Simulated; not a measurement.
Coupled-cluster diagnostics for Si3Au⁺.

Geometry of the singlet (r2SCAN-D4/def2-SVP):

```xyz
4

Au    0.819   -0.851   -0.970
Si   -1.652   -0.241   -0.625
Si   -0.101    1.269    0.086
Si    0.935   -0.177    1.510
```

In the def2 sets Au takes a core potential; there is no spin–orbit coupling. Correlated methods freeze 15 core orbitals; core or outer-core shells of Au are correlated, in sets that lack core-valence functions. No other spin state of charge 1 was run. Another isomer (singlet) lies 0.04 eV lower at PBE0-D4/def2-TZVP; other spin states weren't run for this one.

Estimate the CCSD(T) correlation energy, the shares of MP2 and (T), T1 and the reference's ⟨S²⟩ for: charge 1, singlet, own geometry in def2-TZVPP; and the rough time on 4 threads of Arm Neoverse V2 on a shared host.


```csv
state,basis,correlation (eV),MP2 share (%),(T) share (%),T1,⟨S²⟩ (pure),wall time,remarks
"charge 1, singlet, own geometry",def2-TZVPP,-26.017,98.1,5.8,0.030,0.00 (0.00),39 s,restricted SCF unstable
```
Customary marks for T1 are 0.02 (closed shells), 0.045 (open shells) and about 0.05 (3d metals). T1 exceeds 0.02 in 1 of 1 rows and 0.045 in 0; the higher it lies, the less the single-reference result can be trusted.
